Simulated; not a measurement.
Species: Rn2+. Configuration: [Hg] 6p4.

All-electron calculation, scalar-relativistic Kohn-Sham, PBE, spin-polarised, spherical densities, finite nucleus; open shells are filled with parallel spins first (spin-orbit coupling, left out, can overturn this in heavy ions); Fermi nuclear charge, rms radius 5.6915 fm; hard spherical wall at 3 bohr. Program: a radial shooting solver on a logarithmic mesh with Libxc functionals.

Energy parts (Ry):
part                        energy
total                  -47089.1094
kinetic                 53979.5896
electron-nucleus      -118083.4549
Hartree                 17853.9535
exchange-correlation     -839.1977

Orbitals (lengths in bohr, moments of r in powers of bohr; <r^-3> diverges for s and p1/2; r(max) is where P^2 peaks):
| orbital | occ. | eigenvalue (Ry) | r(max) | <r^-3> | <1/r> |
|---|---|---|---|---|---|
| 1s up | 1 | -7243.900 | 0.009128 | - | 109.2 |
| 1s down | 1 | -7243.894 | 0.009128 | - | 109.2 |
| 2s up | 1 | -1319.649 | 0.05343 | - | 25.70 |
| 2s down | 1 | -1319.646 | 0.05343 | - | 25.70 |
| 2p up | 3 | -1119.582 | 0.04490 | 35840 | 22.18 |
| 2p down | 3 | -1119.577 | 0.04490 | 35840 | 22.18 |
| 3s up | 1 | -324.0557 | 0.1508 | - | 9.515 |
| 3s down | 1 | -324.0518 | 0.1508 | - | 9.515 |
| 3p up | 3 | -267.4521 | 0.1519 | 8468 | 8.505 |
| 3p down | 3 | -267.4477 | 0.1519 | 8468 | 8.505 |
| 3d up | 5 | -213.0865 | 0.1239 | 995.0 | 7.949 |
| 3d down | 5 | -213.0824 | 0.1239 | 995.0 | 7.949 |
| 4s up | 1 | -77.66471 | 0.3375 | - | 4.122 |
| 4s down | 1 | -77.65810 | 0.3375 | - | 4.122 |
| 4p up | 3 | -59.12522 | 0.3577 | 2140 | 3.679 |
| 4p down | 3 | -59.11823 | 0.3577 | 2140 | 3.679 |
| 4d up | 5 | -38.71659 | 0.3622 | 225.3 | 3.317 |
| 4d down | 5 | -38.70876 | 0.3622 | 225.3 | 3.317 |
| 4f up | 7 | -16.47348 | 0.3208 | 47.92 | 2.949 |
| 4f down | 7 | -16.46482 | 0.3208 | 47.94 | 2.950 |
| 5s up | 1 | -15.40815 | 0.7203 | - | 1.787 |
| 5s down | 1 | -15.38997 | 0.7204 | - | 1.787 |
| 5p up | 3 | -10.01592 | 0.8016 | 442.0 | 1.537 |
| 5p down | 3 | -9.99868 | 0.8019 | 442.1 | 1.538 |
| 5d up | 5 | -4.07564 | 0.9390 | 33.67 | 1.209 |
| 5d down | 5 | -4.04295 | 0.9384 | 34.00 | 1.216 |
| 6s up | 1 | -2.22902 | 1.621 | - | 0.7739 |
| 6s down | 1 | -2.10245 | 1.609 | - | 0.7801 |
| 6p up | 3 | -0.76604 | 1.833 | 103.2 | 0.7160 |
| 6p down | 1 | -0.62171 | 1.826 | 104.3 | 0.7185 |
| 5f up | 0 | 0.76410 | 1.544 | 2.815 | 0.7591 |
| 5f down | 0 | 0.86852 | 1.501 | 2.947 | 0.7699 |
| 6d up | 0 | 1.38777 | 2.070 | 15.10 | 0.7267 |
| 6d down | 0 | 1.52690 | 2.069 | 14.84 | 0.7220 |
| 7s up | 0 | 3.65303 | 2.349 | - | 0.7885 |
| 7s down | 0 | 3.74128 | 2.350 | - | 0.7858 |

The highest occupied level is 6p down at -8.459 eV. The pressure on the wall is 913 GPa. The electron density at the nucleus is 4.094e+06 e/bohr^3 (large components only). The density falls to 0.001 e/bohr^3 at r = 2.88 bohr. The spin density at the nucleus is -15.98 e/bohr^3 (1s -2.20, 2s 0.72, 3s 0.79, 4s 0.45, 5s 2.15, 6s -17.89). Spin moment in Bohr magnetons: 2. Summed over all electrons, <r^2> = 45.81 bohr^2, which gives a Langevin (diamagnetic) susceptibility term of -36.3 x 10^-6 cm^3/mol.

The run behind this took 0.38 s (wall time) on one thread (processor not recorded).
